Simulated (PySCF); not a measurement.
A GIAO shielding run with PySCF (density fitting, non-relativistic, gas phase) on `[O+]#[C-]->[Ga]([F])([F])[F]`, CF$_{3}$GaO:

```
$ OMP_NUM_THREADS=1 python probes_run.py task.json out

{"job": {"kind": "nmr", "xc": "PBE", "basis": {"default": "pcSseg-1", "Ga": "pcSseg-2"}, "pop": false}, "charge": 0, "multiplicity": 1}
Ga    -0.048779    -0.057480    -0.852812
C      0.110845     0.065881     1.392466
O      0.186257     0.110369     2.508134
F      1.661811    -0.047725    -1.181886
F     -0.955091     1.415078    -1.066915
F     -0.891913    -1.582143    -0.868267
```

Hardware: 1 thread of an Arm Neoverse V2, shared host.

(1) How large is the calculation?

(2) How long does it take, and how much memory does it need?

(3) And these other runs on the same molecule and hardware: GIAO shielding at B3LYP/pcSseg-1 (pcSseg-2 on Ga); GIAO shielding at PBE0/pcSseg-1 (pcSseg-2 on Ga); spin–spin coupling at PBE/pcJ-1 (pcSseg-1 on Ga)?

Answers

(1) 72 electrons, 148 basis functions and 743 auxiliary functions.

(2) 13 s of wall time, with 15 SCF cycles; peak memory 0.73 GiB. Times on a shared host scatter by some tens of per cent.

(3) B3LYP/pcSseg-1 (pcSseg-2 on Ga): 148 functions, 9.2 s; PBE0/pcSseg-1 (pcSseg-2 on Ga): 148 functions, 14 s; PBE/pcJ-1 (pcSseg-1 on Ga): 176 functions, 16 s.
